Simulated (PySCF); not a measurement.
Species: Ga(NH2tBu)Et3, C₁₀H₂₆GaN.
Structure used (PBE0-D3(BJ)/def2-SVP), in Å, numbered top down from 1:
```
atom  x, y, z in Å
Ga1   -0.2693    0.2057   -0.8778
N2    -0.2577    0.1949    1.2976
C3     0.3012   -0.8471    2.1937
C4     0.1319   -0.4065    3.6487
C5    -0.4557   -2.1468    1.9454
C6     1.7794   -1.0180    1.8638
H7     0.1920    1.0901    1.5014
H8    -1.2450    0.3382    1.5210
H9     0.6602    0.5416    3.8398
H10    0.5409   -1.1615    4.3366
H11   -0.9316   -0.2652    3.9005
H12   -1.5338   -2.0229    2.1370
H13   -0.3332   -2.4835    0.9072
H14   -0.0846   -2.9351    2.6160
H15    1.9161   -1.3518    0.8264
H16    2.3278   -0.0709    1.9893
H17    2.2334   -1.7621    2.5340
C18    1.6691    0.3445   -1.3795
C19    1.8491    0.9441   -2.7737
H20    2.1492   -0.6493   -1.3393
H21    2.2057    0.9649   -0.6383
H22    2.9088    1.0409   -3.0690
H23    1.3587    0.3305   -3.5481
H24    1.4039    1.9506   -2.8454
C25   -1.2531    1.9559   -1.0130
C26   -0.5480    3.1503   -0.3754
H27   -2.2799    1.8587   -0.6142
H28   -1.3916    2.1516   -2.0919
H29   -1.0695    4.1092   -0.5443
H30   -0.4553    3.0502    0.7224
H31    0.4777    3.2717   -0.7624
C32   -1.3080   -1.4221   -1.4126
C33   -1.8827   -1.2870   -2.8223
H34   -2.1279   -1.5997   -0.6938
H35   -0.6611   -2.3164   -1.3609
H36   -2.4614   -2.1727   -3.1390
H37   -2.5560   -0.4177   -2.9050
H38   -1.0894   -1.1420   -3.5749
```

Computed with PySCF, PBE0-D3(BJ)/def2-SVP geometry optimisation, gas phase.

(1) Which atoms are bound to Ga1, and at what distances?

(2) List the angles at Ga1.

(3) Describe the arrangement about Ga1 in numbers.

(4) What are the other bond lengths?

(5) Give some angles away from the centre.

(6) What are the rotational constants (commonest isotopes, rigid rotor)?

## Answers

(1) 4 atoms: C32 2.004 Å, C18 2.007 Å, C25 2.012 Å, N2 2.176 Å. The nearest atom not counted as bound is H28, at 2.55 Å.

(2) 
| angle | degrees | distance of the outer atoms (Å) |
| --- | --- | --- |
| C18–Ga1–C32 | 119.4 | 3.46 |
| C25–Ga1–C32 | 115.8 | 3.40 |
| C18–Ga1–C25 | 113.3 | 3.36 |
| N2–Ga1–C32 | 105.4 | 3.33 |
| N2–Ga1–C18 | 104.2 | 3.30 |
| N2–Ga1–C25 | 94.2 | 3.07 |

(3) Angles from 94.2° to 119.4°; τ4 = (360° − α − β)/141° = 0.89 with α and β the two widest (0 for a square, 1 for a tetrahedron).

(4) N2–C3 1.484 Å; C3–C4, C3–C5, C3–C6 1.526 Å; C18–C19, C25–C26, C32–C33 1.528 Å. (A selection.)

(5) Ga1–N2–C3 127.6°, N2–C3–C4 109.3°, N2–C3–C5 108.3°, C4–C3–C5 110.2°, C5–C3–C6 110.5°, Ga1–C18–C19 111.6°, Ga1–C25–C26 115.3°.

(6) A = 828.4, B = 467.1, C = 423.6 MHz: an asymmetric top.

Point group: C1 (no symmetry element, even within 0.4 Å). Charge 0, singlet. Stationary, but not proved a minimum.

One conformer stands for the species.

Time and hardware: the PBE0-D3(BJ)/def2-SVP geometry optimisation behind this (38 atoms in its input) took 13 min (wall time) on 2 threads of Intel Xeon at 2.7 GHz, with a peak memory of 3.2 GiB. The host was shared with other jobs.
